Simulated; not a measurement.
Input (B3LYP-D3(BJ)/def2-TZVP):

Input:
```yaml
crystal:
  periodic: [false, false, false]
  atoms:
    - {symbol: C, position_ang: [-2.74580780, -0.62410298, -0.44621749]}
    - {symbol: C, position_ang: [-1.55166197, 0.03437688, 0.23800831]}
    - {symbol: C, position_ang: [-0.26182061, -0.15429577, -0.56306513]}
    - {symbol: C, position_ang: [0.94821232, 0.55620123, -0.03081922]}
    - {symbol: C, position_ang: [2.23192946, 0.40746550, -0.79009125]}
    - {symbol: O, position_ang: [1.18481100, -0.07677074, 1.44513193]}
    - {symbol: H, position_ang: [-2.59357375, -1.69865528, -0.56488593]}
    - {symbol: H, position_ang: [-3.65238228, -0.48011831, 0.14003765]}
    - {symbol: H, position_ang: [-2.91727063, -0.19775165, -1.43616559]}
    - {symbol: H, position_ang: [-1.43427877, -0.37742555, 1.24397570]}
    - {symbol: H, position_ang: [-1.73841208, 1.10447227, 0.36397448]}
    - {symbol: H, position_ang: [-0.39636295, 0.24950048, -1.57309016]}
    - {symbol: H, position_ang: [-0.03163180, -1.21647740, -0.71089481]}
    - {symbol: H, position_ang: [0.73556068, 1.57943068, 0.27182404]}
    - {symbol: H, position_ang: [3.07496941, 0.87801718, -0.28195470]}
    - {symbol: H, position_ang: [2.10963562, 0.92442185, -1.74477500]}
    - {symbol: H, position_ang: [2.46178126, -0.63663556, -1.00583354]}
    - {symbol: H, position_ang: [2.01600122, 0.21864012, 1.85870004]}
    - {symbol: H, position_ang: [1.16236780, -1.05112203, 1.43114127]}
basis:
  gaussian:
    orbitals: def2-TZVP
hamiltonian:
  xc: b3lyp
  dispersion: d3bj
total_charge: 1
phonons: {temperatures: {t_min: 298.15, t_max: 298.15, t_step: 100}}
```

Output:

```
Functional definition: B3LYP
integrals: 0.21 GiB planned
1623 factors; their error is unknown
0.34 GiB of the device are held for the grids
1.53 GiB of device memory are held for the factors and their scratch space
mean field: 1.59 GiB planned
mean field evaluation 1: about -7416.4461 eV, gradient 1.0e2 eV
mean field evaluation 2: about -7400.5531 eV, gradient 1.3e2 eV
mean field evaluation 4: about -7439.9319 eV, gradient 8.8e0 eV
mean field evaluation 8: about -7440.0403 eV, gradient 7.2e-1 eV
mean field evaluation 16: about -7440.0410 eV, gradient 1.2e-4 eV
mean field -7440.04101495 eV, -273.4164642584 hartree, gradient 1.2e-5 eV, S^2 0.000000; 0 other end points of the search recorded, 0 dependent functions left out
the calculation of the forces begins
reference -7440.04131290 eV, -273.4164752079 hartree; 25, 25 occupied and 239, 239 virtual orbitals, 1623 factors
these checks for a lower state are left out or cut short: stability, starts, cluster_reference, orbital_swaps, neighbouring_geometries, increment
integrals: 0.21 GiB planned
1623 factors; their error is unknown
0.34 GiB of the device are held for the grids
1.53 GiB of device memory are held for the factors and their scratch space
mean field: 1.60 GiB planned
mean field -7440.04080264 eV, -273.4164564562 hartree, gradient 2.6e-6 eV, S^2 0.000000; 0 other end points of the search recorded, 0 dependent functions left out
the calculation of the forces begins
reference -7440.04110056 eV, -273.4164674045 hartree; 25, 25 occupied and 239, 239 virtual orbitals, 1623 factors
these checks for a lower state are left out or cut short: stability, starts, cluster_reference, orbital_swaps, neighbouring_geometries, increment
integrals: 0.21 GiB planned
1623 factors; their error is unknown
0.34 GiB of the device are held for the grids
1.53 GiB of device memory are held for the factors and their scratch space
mean field: 1.60 GiB planned
mean field evaluation 32: about -7440.0409 eV, gradient 2.6e-6 eV
mean field -7440.04091563 eV, -273.4164606085 hartree, gradient 2.6e-6 eV, S^2 0.000000; 0 other end points of the search recorded, 0 dependent functions left out
the calculation of the forces begins
reference -7440.04121361 eV, -273.4164715592 hartree; 25, 25 occupied and 239, 239 virtual orbitals, 1623 factors
these checks for a lower state are left out or cut short: stability, starts, cluster_reference, orbital_swaps, neighbouring_geometries, increment
integrals: 0.21 GiB planned
1623 factors; their error is unknown
0.34 GiB of the device are held for the grids
1.53 GiB of device memory are held for the factors and their scratch space
mean field: 1.60 GiB planned
mean field -7440.04083667 eV, -273.4164577069 hartree, gradient 2.6e-6 eV, S^2 0.000000; 0 other end points of the search recorded, 0 dependent functions left out
the calculation of the forces begins
reference -7440.04113465 eV, -273.4164686576 hartree; 25, 25 occupied and 239, 239 virtual orbitals, 1623 factors
these checks for a lower state are left out or cut short: stability, starts, cluster_reference, orbital_swaps, neighbouring_geometries, increment
integrals: 0.21 GiB planned
1623 factors; their error is unknown
0.34 GiB of the device are held for the grids
1.53 GiB of device memory are held for the factors and their scratch space
mean field: 1.60 GiB planned
mean field -7440.04086021 eV, -273.4164585720 hartree, gradient 2.6e-6 eV, S^2 0.000000; 0 other end points of the search recorded, 0 dependent functions left out
[...]
integrals: 0.21 GiB planned
1623 factors; their error is unknown
0.34 GiB of the device are held for the grids
1.53 GiB of device memory are held for the factors and their scratch space
mean field: 1.60 GiB planned
mean field -7440.04098566 eV, -273.4164631820 hartree, gradient 2.6e-6 eV, S^2 0.000000; 0 other end points of the search recorded, 0 dependent functions left out
the calculation of the forces begins
reference -7440.04128361 eV, -273.4164741317 hartree; 25, 25 occupied and 239, 239 virtual orbitals, 1623 factors
these checks for a lower state are left out or cut short: stability, starts, cluster_reference, orbital_swaps, neighbouring_geometries, increment
integrals: 0.21 GiB planned
1623 factors; their error is unknown
0.34 GiB of the device are held for the grids
1.53 GiB of device memory are held for the factors and their scratch space
mean field: 1.60 GiB planned
mean field -7440.04098429 eV, -273.4164631317 hartree, gradient 2.6e-6 eV, S^2 0.000000; 0 other end points of the search recorded, 0 dependent functions left out
the calculation of the forces begins
reference -7440.04128223 eV, -273.4164740808 hartree; 25, 25 occupied and 239, 239 virtual orbitals, 1623 factors
these checks for a lower state are left out or cut short: stability, starts, cluster_reference, orbital_swaps, neighbouring_geometries, increment
integrals: 0.21 GiB planned
1623 factors; their error is unknown
0.34 GiB of the device are held for the grids
1.53 GiB of device memory are held for the factors and their scratch space
mean field: 1.60 GiB planned
mean field -7440.04101940 eV, -273.4164644221 hartree, gradient 2.6e-6 eV, S^2 0.000000; 0 other end points of the search recorded, 0 dependent functions left out
the calculation of the forces begins
reference -7440.04131736 eV, -273.4164753719 hartree; 25, 25 occupied and 239, 239 virtual orbitals, 1623 factors
these checks for a lower state are left out or cut short: stability, starts, cluster_reference, orbital_swaps, neighbouring_geometries, increment
integrals: 0.21 GiB planned
1623 factors; their error is unknown
0.34 GiB of the device are held for the grids
1.53 GiB of device memory are held for the factors and their scratch space
mean field: 1.60 GiB planned
mean field evaluation 768: about -7440.0775 eV, gradient 7.2e-1 eV
mean field -7440.04094486 eV, -273.4164616828 hartree, gradient 2.6e-6 eV, S^2 0.000000; 0 other end points of the search recorded, 0 dependent functions left out
the calculation of the forces begins
reference -7440.04124280 eV, -273.4164726318 hartree; 25, 25 occupied and 239, 239 virtual orbitals, 1623 factors
these checks for a lower state are left out or cut short: stability, starts, cluster_reference, orbital_swaps, neighbouring_geometries, increment
integrals: 0.21 GiB planned
1623 factors; their error is unknown
0.34 GiB of the device are held for the grids
1.53 GiB of device memory are held for the factors and their scratch space
mean field: 1.60 GiB planned
mean field -7440.04102263 eV, -273.4164645407 hartree, gradient 2.6e-6 eV, S^2 0.000000; 0 other end points of the search recorded, 0 dependent functions left out
the calculation of the forces begins
reference -7440.04132059 eV, -273.4164754906 hartree; 25, 25 occupied and 239, 239 virtual orbitals, 1623 factors
these checks for a lower state are left out or cut short: stability, starts, cluster_reference, orbital_swaps, neighbouring_geometries, increment
integrals: 0.21 GiB planned
1623 factors; their error is unknown
0.34 GiB of the device are held for the grids
1.53 GiB of device memory are held for the factors and their scratch space
mean field: 1.60 GiB planned
mean field -7440.04098644 eV, -273.4164632108 hartree, gradient 2.6e-6 eV, S^2 0.000000; 0 other end points of the search recorded, 0 dependent functions left out
the calculation of the forces begins
reference -7440.04128438 eV, -273.4164741598 hartree; 25, 25 occupied and 239, 239 virtual orbitals, 1623 factors
these checks for a lower state are left out or cut short: stability, starts, cluster_reference, orbital_swaps, neighbouring_geometries, increment
integrals: 0.21 GiB planned
1623 factors; their error is unknown
0.34 GiB of the device are held for the grids
1.53 GiB of device memory are held for the factors and their scratch space
mean field: 1.60 GiB planned
mean field -7440.04084411 eV, -273.4164579804 hartree, gradient 2.6e-6 eV, S^2 0.000000; 0 other end points of the search recorded, 0 dependent functions left out
the calculation of the forces begins
reference -7440.04114205 eV, -273.4164689293 hartree; 25, 25 occupied and 239, 239 virtual orbitals, 1623 factors
these checks for a lower state are left out or cut short: stability, starts, cluster_reference, orbital_swaps, neighbouring_geometries, increment
integrals: 0.21 GiB planned
1623 factors; their error is unknown
0.34 GiB of the device are held for the grids
1.53 GiB of device memory are held for the factors and their scratch space
mean field: 1.59 GiB planned
mean field evaluation 800: about -7440.0409 eV, gradient 1.0e-2 eV
mean field -7440.04088998 eV, -273.4164596660 hartree, gradient 2.6e-6 eV, S^2 0.000000; 0 other end points of the search recorded, 0 dependent functions left out
the calculation of the forces begins
reference -7440.04118795 eV, -273.4164706160 hartree; 25, 25 occupied and 239, 239 virtual orbitals, 1623 factors
these checks for a lower state are left out or cut short: stability, starts, cluster_reference, orbital_swaps, neighbouring_geometries, increment
integrals: 0.21 GiB planned
1623 factors; their error is unknown
0.34 GiB of the device are held for the grids
1.53 GiB of device memory are held for the factors and their scratch space
mean field: 1.60 GiB planned
mean field -7440.04104350 eV, -273.4164653076 hartree, gradient 2.6e-6 eV, S^2 0.000000; 0 other end points of the search recorded, 0 dependent functions left out
the calculation of the forces begins
reference -7440.04134146 eV, -273.4164762576 hartree; 25, 25 occupied and 239, 239 virtual orbitals, 1623 factors
these checks for a lower state are left out or cut short: stability, starts, cluster_reference, orbital_swaps, neighbouring_geometries, increment
integrals: 0.21 GiB planned
1623 factors; their error is unknown
0.34 GiB of the device are held for the grids
1.53 GiB of device memory are held for the factors and their scratch space
mean field: 1.60 GiB planned
mean field -7440.04096441 eV, -273.4164624012 hartree, gradient 2.6e-6 eV, S^2 0.000000; 0 other end points of the search recorded, 0 dependent functions left out
the calculation of the forces begins
reference -7440.04126235 eV, -273.4164733501 hartree; 25, 25 occupied and 239, 239 virtual orbitals, 1623 factors
Total energy: -7440.67590338 eV, -273.4397959779 hartree
Atom 0 at    -2.745808    -0.624103    -0.446217 Å, force    -0.000252     0.000244    -0.000042 eV/Å
Atom 1 at    -1.551662     0.034377     0.238008 Å, force     0.000283    -0.000448     0.000291 eV/Å
Atom 2 at    -0.261821    -0.154296    -0.563065 Å, force     0.000222     0.001562    -0.001131 eV/Å
Atom 3 at     0.948212     0.556201    -0.030819 Å, force     0.001371     0.000294     0.000088 eV/Å
Atom 4 at     2.231929     0.407465    -0.790091 Å, force    -0.000369     0.000133     0.000356 eV/Å
Atom 5 at     1.184811    -0.076771     1.445132 Å, force     0.000746    -0.001844    -0.000239 eV/Å
Atom 6 at    -2.593574    -1.698655    -0.564886 Å, force     0.000350    -0.000018    -0.000006 eV/Å
Atom 7 at    -3.652382    -0.480118     0.140038 Å, force    -0.000084     0.000080    -0.000358 eV/Å
Atom 8 at    -2.917271    -0.197752    -1.436166 Å, force    -0.000112     0.000023     0.000396 eV/Å
Atom 9 at    -1.434279    -0.377426     1.243976 Å, force    -0.000282    -0.000162     0.000342 eV/Å
Atom 10 at    -1.738412     1.104472     0.363974 Å, force     0.000303    -0.000384    -0.000313 eV/Å
Atom 11 at    -0.396363     0.249500    -1.573090 Å, force    -0.000259    -0.000199     0.000185 eV/Å
Atom 12 at    -0.031632    -1.216477    -0.710895 Å, force    -0.000054    -0.000146     0.000548 eV/Å
Atom 13 at     0.735561     1.579431     0.271824 Å, force    -0.000675    -0.000006     0.000000 eV/Å
Atom 14 at     3.074969     0.878017    -0.281955 Å, force    -0.000353    -0.000293     0.000400 eV/Å
Atom 15 at     2.109636     0.924422    -1.744775 Å, force    -0.000291    -0.000500    -0.000053 eV/Å
Atom 16 at     2.461781    -0.636636    -1.005834 Å, force     0.000192     0.000023    -0.000342 eV/Å
Atom 17 at     2.016001     0.218640     1.858700 Å, force    -0.000499     0.000333    -0.000371 eV/Å
Atom 18 at     1.162368    -1.051122     1.431141 Å, force    -0.000236     0.001309     0.000249 eV/Å
Dipole moment:     1.108242    -0.032874     0.494575 e Å
Vibrations: 76.10 110.44 143.16 174.10 242.90 247.37 304.32 356.52 431.76 445.15 515.27 693.03 739.95 848.29 874.37 913.06 930.99 986.87 1044.41 1058.95 1120.58 1158.22 1206.38 1272.34 1300.73 1327.98 1341.88 1382.40 1415.13 1425.49 1431.63 1461.54 1486.96 1488.81 1492.56 1502.15 1511.04 1638.31 3009.96 3030.87 3039.83 3042.33 3043.97 3065.70 3103.31 3106.75 3114.66 3121.95 3135.10 3641.91 3732.56 cm⁻¹, zero-point energy 4.791371 eV
```
